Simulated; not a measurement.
Ac79+, 10 electrons, occupied as [Ne]. Calculated with a radial shooting solver on a logarithmic mesh with Libxc functionals: scalar-relativistic Kohn-Sham, BLYP, spin-polarised, spherical densities, finite nucleus; Fermi nuclear charge, rms radius 5.6697 fm. Some entries of the table are withheld. Estimate them.

| orbital | occ. | eigenvalue (eV) | r(max) (bohr) |
|---|---|---|---|
| 1s | 2 | -114999.3 | (1) |
| 2s | 2 | -27301.24 | 0.05043 |
| 2p | 6 | (2) | 0.04257 |
| 3s | 0 | (3) | 0.1361 |
| 3p | 0 | (4) | 0.1358 |

Answer. 
(1) 1s r(max) (bohr): 0.008613
(2) 2p eigenvalue (eV): -24191.63
(3) 3s eigenvalue (eV): -11335.73
(4) 3p eigenvalue (eV): -10437.71

Cost: the calculation behind this took 0.08 s of wall time on one thread (processor not recorded).
